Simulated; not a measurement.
A set of 12 reactions (isomerisation), with CCSD(T)/CBS values in kJ/mol:

```json
{"reaction": "`CCB(N)N` → `BN(C)CN`", "ΔE": "231.3"}
{"reaction": "`CC[SiH](Cl)Cl` → `C[SiH2]C(Cl)Cl`", "ΔE": "297.0"}
{"reaction": "`C[O][Al]1[CH2][O]1` → `C1O[CH2][AlH][O]1`", "ΔE": "-0.3"}
{"reaction": "`C1=CCC=C1` → `C=C=C1CC1`", "ΔE": "203.0"}
{"reaction": "`CO[SiH](F)O[SiH2]F` → `O[SiH2]C[Si](O)(F)F`", "ΔE": "-0.7"}
{"reaction": "`BN=C=O` → `BOC#N`", "ΔE": "86.2"}
{"reaction": "`C[Si](C)(F)F` → `C[SiH2]C(F)F`", "ΔE": "490.0"}
{"reaction": "`ClC[SiH2][SeH]` → `C[Se][SiH2]Cl`", "ΔE": "-123.2"}
{"reaction": "`CC(S)BO` → `BOCCS`", "ΔE": "83.9"}
{"reaction": "`C[S][GeH]([NH2])[F]` → `[CH3][Ge]([NH2])([F])[SH]`", "ΔE": "-56.4"}
{"reaction": "`C=[C]([AlH2])[SnH3]` → `[AlH2]/[CH]=[CH]/[SnH3]`", "ΔE": "10.2"}
{"reaction": "`C[SiH2][S][GaH2]` → `[SiH3][CH2][GaH][SH]`", "ΔE": "58.8"}
```

Computed with an electronic-structure code on PBE0-D4/def2-TZVP structures; ΔE is electronic, products minus reactants. CCSD(T)/CBS is the MP2 limit (def2-TZVPP, def2-QZVPP) plus CCSD(T) − MP2 in def2-TZVPP, frozen cores. Functionals use def2-TZVPP. B3LYP here is the variant with VWN-RPA as its local correlation; programs differ in this. Elements past krypton have def2 core potentials. For Ga, Ge, Se, Sn outer-core shells are correlated without core-valence functions, which leaves a few kJ/mol of doubt a bond. Scalar relativity is left out up to krypton. One conformer a species, not always the lowest.

Give the mean, mean absolute and largest difference (level minus CCSD(T)/CBS, kJ/mol) for: PBE0-D4, ωB97X-V, ωB97M-V, B2PLYP, PBE, r2SCAN, PBE0, B3LYP, HF/def2-TZVPP, MP2/def2-TZVPP, CCSD/def2-TZVPP, MP2/def2-QZVPP, SCS-MP2/def2-QZVPP, MP2/CBS(def2). (Estimate.)

The program gave:
| level | mean | mean absolute | largest |
| --- | --- | --- | --- |
| PBE0-D4 | -1.8 | 9.2 | 28.6 |
| ωB97X-V | -3.1 | 7.8 | -24.4 |
| ωB97M-V | -1.5 | 5.0 | -13.9 |
| B2PLYP | 0.2 | 5.6 | 15.3 |
| PBE | -4.9 | 13.4 | -42.0 |
| r2SCAN | 0.6 | 7.8 | 34.5 |
| PBE0 | -1.9 | 8.9 | 28.6 |
| B3LYP | -1.3 | 10.2 | -26.8 |
| HF/def2-TZVPP | 2.2 | 10.6 | 41.6 |
| MP2/def2-TZVPP | 2.4 | 4.6 | 11.6 |
| CCSD/def2-TZVPP | -1.6 | 3.4 | 6.5 |
| MP2/def2-QZVPP | 4.0 | 6.1 | 17.8 |
| SCS-MP2/def2-QZVPP | 1.8 | 3.2 | 10.4 |
| MP2/CBS(def2) | 4.6 | 7.0 | 20.1 |

The largest T1 diagnostic in the set is 0.017, for `BN=C=O` (customary mark 0.02).

CCSD(T)/CBS is a level of theory with its own doubt, and the functionals carry their triple-zeta basis error, so these figures describe this set and don't rank the functionals.

Wall times of runs on species here (6 to 14 atoms): PBE0-D4/def2-TZVPP single point (24 runs), 1.2 to 13 s each on 2 to 4 threads, plus one NVIDIA H100 GPU for 2 of the runs; B97M-V/def2-TZVPP single point (10 runs), 3.7 to 25 s each on 2 to 4 threads; PBE0-D4/def2-TZVP relaxation (24 runs), 10 s to 1.9 min each on 2 to 4 threads, plus one NVIDIA H100 GPU for 5 of the runs; PBE0-D4/def2-TZVP vibrational analysis (9 runs), 46 s to 4.1 min each on 2 to 4 threads, plus one NVIDIA H100 GPU for one of the runs. They ran on various AMD EPYC, Arm Neoverse and Intel Xeon processors (where recorded). Some hosts and some GPUs were shared, and the program was a development build.
